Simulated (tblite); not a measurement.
Species: C₄H₁₆Si₃.
Cartesian coordinates in Å at the GFN2-xTB level; atoms count from 1:
```
atom  x, y, z in Å
C1    -3.013   -0.235    1.478
Si2   -2.532   -0.313   -0.353
C3    -0.825    0.484   -0.643
C4    -0.492    0.481   -2.136
Si5    0.565   -0.330    0.382
C6     2.251    0.464    0.006
Si7    3.710   -0.303    0.942
H8    -4.036   -0.565    1.622
H9    -2.372   -0.873    2.078
H10   -2.934    0.773    1.870
H11   -3.537    0.415   -1.148
H12   -2.514   -1.712   -0.804
H13   -0.895    1.530   -0.325
H14   -1.285    0.954   -2.714
H15    0.433    1.019   -2.338
H16   -0.377   -0.538   -2.500
H17    0.272   -0.161    1.812
H18    0.625   -1.764    0.064
H19    2.451    0.392   -1.063
H20    2.206    1.530    0.231
H21    3.858   -1.710    0.564
H22    4.946    0.411    0.598
H23    3.489   -0.205    2.386
```

All values are computed: GFN2-xTB (tblite) harmonic vibrations without scaling, gas phase. Against measured fundamentals such values can be off by several per cent, at times by over 20. Modes of hydrogen on silicon can be 10 to 20 % off. One conformer, not necessarily the lowest.

Harmonic wavenumbers (cm⁻¹): 36.7, 37.3, 54.0, 77.0, 114.2, 117.7, 136.2, 175.4, 212.6, 223.1, 278.3, 297.3, 443.6, 460.2, 494.5, 515.0, 563.2, 588.3, 651.6, 677.4, 689.4, 718.0, 724.4, 759.8, 771.2, 785.0, 792.2, 794.6, 798.2, 803.9, 822.6, 827.2, 843.9, 989.4, 1020.0, 1047.0, 1079.7, 1136.5, 1147.7, 1271.4, 1372.6, 1423.0, 1456.5, 1490.5, 1493.7, 1514.3, 1521.7, 2173.6, 2195.7, 2208.4, 2212.5, 2222.6, 2253.9, 2256.5, 2905.9, 2969.3, 2980.8, 2997.8, 3008.4, 3024.4, 3043.7, 3050.2, 3051.4.

A = 2787, B = 558.8, C = 488.0 MHz; mass 148.056 u (most abundant isotopes); point group C1, symmetry number 1.

Question: Zero-point energy?

Answer: ½Σν̃ = 38402 cm⁻¹ = 109.80 kcal/mol.

Question: Entropy at 273.15 K, 1 bar (ideal gas, RRHO, classical rotation)?

Answer: Translation 40.48, rotation 30.17, vibration 42.40: S = 113.0 cal/(mol K).

Question: And Cp and H(273.15 K) − H(0)?

Answer: Cp = 47.97 cal/(mol K), of which vibrations give 40.02 (their classical limit is 63 R = 125.2); H(273.15 K) − H(0) = 7.94 kcal/mol without the zero-point energy, 5.77 from vibrations.

Question: Which modes carry the vibrational entropy at 273.15 K?

Answer: 36.7 cm⁻¹: 5.26; 37.3 cm⁻¹: 5.22; 54.0 cm⁻¹: 4.49; 77.0 cm⁻¹: 3.79; 114.2 cm⁻¹: 3.03; 117.7 cm⁻¹: 2.97 cal/(mol K); the other 57 give 17.64 together.

Question: Blend soft modes into free rotors: weight 1/[1 + (100 cm⁻¹/ν̃)⁴] for the oscillator and the rest for a rotor with moment μB/(μ + B), μ = h/(8π²ν), B = 10⁻⁴⁴ kg m². What vibrational entropy results?

Answer: 37.61 cal/(mol K) in place of 42.40, which changes −T·S at 273.15 K by +1.31 kcal/mol.

Question: What must be added to the electronic energy to get the Gibbs energy at 273.15 K and 1 bar?

Answer: ZPE + [H(273.15 K) − H(0)] − T·S = 109.80 + 7.94 − 30.88 = 86.86 kcal/mol.

Question: How do the functions run with temperature in this model?

Answer: 
| T (K) | S (cal/(mol K)) | Cp (cal/(mol K)) | H − H(0) (kcal/mol) | G − H(0) (kcal/mol) | ln q(vib) |
| --- | --- | --- | --- | --- | --- |
| 150 | 89.9 | 31.0 | 3.08 | -10.40 | 5.75 |
| 250 | 108.9 | 44.8 | 6.87 | -20.37 | 9.80 |
| 298.15 | 117.4 | 51.3 | 9.18 | -25.82 | 11.68 |
| 400 | 134.2 | 63.3 | 15.04 | -38.64 | 15.54 |
| 600 | 163.4 | 80.8 | 29.57 | -68.49 | 22.74 |
| 900 | 199.7 | 97.9 | 56.57 | -123.15 | 32.54 |

q(vib) and H(0) count from the zero-point level.

Hindered rotation and anharmonicity are outside this model. Other conformers, if any are populated, would add a mixing term that is left out. The structure is chiral; the term R ln 2 for an equal mix with its mirror image is left out.

Time: 2.1 s. Hardware: Arm Neoverse N1, one thread, no GPU, shared host with 64 logical CPUs at a one-minute load of 59. This covers the Hessian and the dipole derivatives.
